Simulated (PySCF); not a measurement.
**Unknown compound**

An unknown has the formula C5H5B. Its calculated NMR data are:

1H NMR (400 MHz, computed): δ 6.25 (br, 2H), 2.43 (s, 3H).

13C{1H} NMR (computed): δ 132.3 (C), 106.9 (C), 90.3 (C), 67.0 (C), 8.4 (CH3).

[PySCF: PBE0-D3(BJ)/def2-SVP geometry; σ from GIAO-KT3/pcSseg-2; J couplings at B3LYP/pcJ-1 (spin–dipole term only in couplings to heteroatoms); fast rotation and ring inversion assumed for equivalent nuclei; no solvent; a single conformation; no relativistic terms]

Referencing at the same level of theory: 1H (σref 31.35) and 13C (σref 181.31) against TMS.

Deduce the structure.

Results:


1. 5 carbon signals for 5 carbons: no two carbons are equivalent.
2. Carbon types of the structure: 4 × C, 1 × CH3, leaving 2 H on heteroatoms.
3. δC 132.3, 106.9, 90.3, 67.0: alkyne carbon.
4. δC 8.4: propargylic methyl carbon; saturated and bonded to C and H only.
5. δH 6.25: hydrogen on a boron bonded to C.
6. δH 2.43: hydrogen on a propargylic methyl carbon.

These data were computed for SMILES BC#CC#CC.

The data come from this structure; uniqueness wasn't tested.

Hydrogens on boron are broadened and split by 11B (spin 3/2, 80 %) and 10B (spin 3). A carbon bonded to boron is broadened by the quadrupolar boron nucleus and is often missing from a measured spectrum. Shifts are as computed, not scaled to solution data. Of 1211 compounds with measured shifts, 218 miss one by over three times the rms of a fit or turn the order of signals round; such compounds aren't used in these exercises.

Wall-clock times with 11 atoms in the input: B3LYP/pcJ-1 indirect spin-spin coupling, 25 s; KT3/pcSseg-2 NMR shielding, 39 s. They ran on one thread of Arm Neoverse V2. The times give a sense of scale, and aren't a controlled comparison. The hosts were shared with other jobs.
